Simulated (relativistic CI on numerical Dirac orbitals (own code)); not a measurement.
**Line list: Forbidden lines, Rf⁶⁹⁺**

Method of calculation: Dirac-Coulomb-Breit CI, orbitals from a KLI potential per configuration, model QED, unscaled Slater integrals (own radial code, finite nucleus).

Configurations in the expansion (outside the closed core [Ar] 3d10): 4s²4p⁵, 4s²4p⁴4d, 4s4p⁶, 4s²4p⁴4f, 4s4p⁵4d, 4s4p⁵4f, 4s²4p³4d4f, 4s4p⁴4d², 4p⁶4d, 4p⁶4f, 4s4p⁴4f², 4s²4p⁴5s, 4p⁵4d4f, 4s²4p³4f5s, 4s²4p⁴5p, 4s4p⁴4d5s, 4p⁶5s, 4s²4p⁴5d, 4s4p⁵5s, 4s²4p⁴5f, 4s²4p⁴5g, 4s4p⁵5p, 4p⁵4f5s, 4s4p⁵5d, 4s²4p⁴6s, 4s4p⁵5f, 4s²4p⁴6p, 4s²4p³4d², 4s²4p²4d³, 4s²4p²4d²4f, 4s4p³4d³, 4s4p³4d²4f, 4s²4p²4d²5s, 4p⁵4d², 4p⁴4d³, 4p⁴4d²4f, 4p⁴4d²5s, 4p⁵4d5s, 4p⁴4d4f5s, 4p⁴4d5s², 4s²4p³5s², 4s²4p²4d5s², 4s²4p²4f5s², 4s4p³4d5s², 4s4p³4f5s². Double excitations out of closed p, d and f shells are left out; levels of such configurations are missing from the list, as are those of other unlisted configurations, and high levels can miss mixing partners. These lack a partner that the ground configuration has and come out too high: 4s²4p⁴5p, 4s²4p⁴5d, 4s4p⁵5s, 4s²4p⁴5f, 4s²4p⁴5g.

| λ vac (nm) | Lower | Upper | Type | A (s⁻¹) | gf | Branching (%) |
| --- | --- | --- | --- | --- | --- | --- |
| 2.0013 | 4s²4p⁴4d ²F7/2 [7] | 4s²4p⁴4d ²F7/2 [90] | M1 | 1.70e+08 | 8.17e-05 | 2.9 |
| 2.0061 | 4s²4p⁴4d ⁴F9/2 [8] | 4s²4p⁴4d ²F7/2 [90] | M1 | 6.40e+08 | 3.09e-04 | 10.8 |
| 2.0364 | 4s²4p⁴4d ²F7/2 [7] | 4s²4p⁴4d ²F5/2 [86] | M1 | 1.17e+09 | 4.38e-04 | 21.6 |
| 2.0520 | 4s²4p⁴4d ⁴D5/2 [3] | 4s²4p⁴4d ²G7/2 [60] | E2 | 1.13e+08 | 5.70e-05 | 5.5 |
| 2.0520 | 4s²4p⁴4d ⁴D5/2 [3] | 4s²4p⁴4d ²G7/2 [60] | M1 | 1.27e+08 | 6.43e-05 | 6.2 |
| 2.0541 | 4s²4p⁵ ²P°3/2 [1] | 4s²4p⁵ ²P°1/2 [18] | E2 | 4.79e+08 | 6.05e-05 | 19.2 |
| 2.0541 | 4s²4p⁵ ²P°3/2 [1] | 4s²4p⁵ ²P°1/2 [18] | M1 | 1.81e+09 | 2.30e-04 | 72.7 |
| 2.0584 | 4s²4p⁴4d ²F7/2 [5] | 4s²4p⁴4d ²G7/2 [60] | E2 | 2.05e+08 | 1.04e-04 | 10.0 |
| 2.0584 | 4s²4p⁴4d ²F7/2 [5] | 4s²4p⁴4d ²G7/2 [60] | M1 | 7.70e+08 | 3.91e-04 | 37.6 |
| 2.0681 | 4s²4p³4d² ²H°11/2 [25] | 4s²4p³4d² ²I°13/2 [210] | E2 | 2.00e+08 | 1.80e-04 | 8.2 |
| 2.0681 | 4s²4p³4d² ²H°11/2 [25] | 4s²4p³4d² ²I°13/2 [210] | M1 | 2.92e+08 | 2.63e-04 | 12.0 |
| 2.0706 | 4s²4p⁴4d ²F7/2 [7] | 4s²4p⁴4d ⁴D7/2 [80] | M1 | 5.60e+08 | 2.88e-04 | 8.8 |
| 2.0731 | 4s²4p⁴4d ⁴D5/2 [3] | 4s²4p⁴4d ⁴F3/2 [58] | M1 | 1.26e+09 | 3.24e-04 | 3.5 |
| 2.0758 | 4s²4p⁴4d ⁴F9/2 [8] | 4s²4p⁴4d ⁴D7/2 [80] | E2 | 1.82e+08 | 9.43e-05 | 2.9 |
| 2.0758 | 4s²4p⁴4d ⁴F9/2 [8] | 4s²4p⁴4d ⁴D7/2 [80] | M1 | 7.17e+08 | 3.70e-04 | 11.2 |
| 2.0784 | 4s²4p⁴4d ²D5/2 [10] | 4s²4p⁴4d ²F7/2 [90] | M1 | 1.96e+08 | 1.01e-04 | 3.3 |
| 2.1009 | 4s²4p⁴4d ²D5/2 [10] | 4s²4p⁴4d ²D5/2 [88] | M1 | 4.95e+08 | 1.96e-04 | 2.4 |
| 2.1164 | 4s²4p⁴4d ²D5/2 [10] | 4s²4p⁴4d ²F5/2 [86] | M1 | 6.07e+08 | 2.44e-04 | 11.1 |
| 2.1340 | 4s²4p⁴4d ²P3/2 [11] | 4s²4p⁴4d ²D5/2 [88] | M1 | 5.31e+08 | 2.18e-04 | 2.6 |
| 2.2096 | 4s²4p⁴4d ²D5/2 [12] | 4s²4p⁴4d ⁴D7/2 [80] | M1 | 4.98e+08 | 2.92e-04 | 7.8 |

Terms are leading LS components. Brackets give the number of a level in order of energy, since labels repeat. The list gives strong lines, with weight on those to low levels, among the lowest 400 of 9441 levels, so that lines to higher ones, which can be the strongest, are missing. Levels whose partners in the same complex of configurations lie outside the list can be far off, and so can their lines. Rates are taken at the computed energies, electric ones in the length gauge.

At this charge energies of transitions that change n are usually good to better than 1 %, and those within a shell (Δn = 0) to a few per cent.

LS names give the leading component of a level, which can be under half, so a name can repeat, a term be missing and a line seem to break the LS rules.

Time and hardware: the run behind this took 11 s of wall time on one thread of AMD EPYC 9R45 (Zen 5). The host was shared with other jobs.
